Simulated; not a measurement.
Results of a calculation; reference values are marked as such.
Question: All-electron atom: Cm LXX in [Ar] 3d9. Code: a radial shooting solver on a logarithmic mesh with Libxc functionals. Model: scalar-relativistic Kohn-Sham, LDA (Slater exchange, VWN5 correlation), spin-polarised, spherical densities, finite nucleus; open shells are filled with parallel spins first (spin-orbit coupling, left out, can overturn this in heavy ions); Fermi nuclear charge, rms radius 5.8153 fm. Some entries of the table are withheld. Estimate them.

orbital,occ.,eigenvalue (eV),r(max) (bohr)
1s up,1,-133405.3,0.007517
1s down,1,-133405.1,0.007517
2s up,1,-29142.61,0.04516
2s down,1,-29137.15,0.04515
2p up,3,(1),(2)
2p down,3,(3),(4)
3s up,1,-10649.89,0.1266
3s down,1,-10643.20,0.1266
3p up,3,(5),0.1297
3p down,3,(6),0.1297
3d up,5,-8471.048,0.1054
3d down,4,-8463.264,0.1054

Answer: 
(1) 2p up eigenvalue (eV): -24717.99
(2) 2p up r(max) (bohr): 0.03901
(3) 2p down eigenvalue (eV): -24713.13
(4) 2p down r(max) (bohr): 0.03901
(5) 3p up eigenvalue (eV): -9411.567
(6) 3p down eigenvalue (eV): -9405.157

Timing: the run behind this took 0.13 s on one thread (processor not recorded).
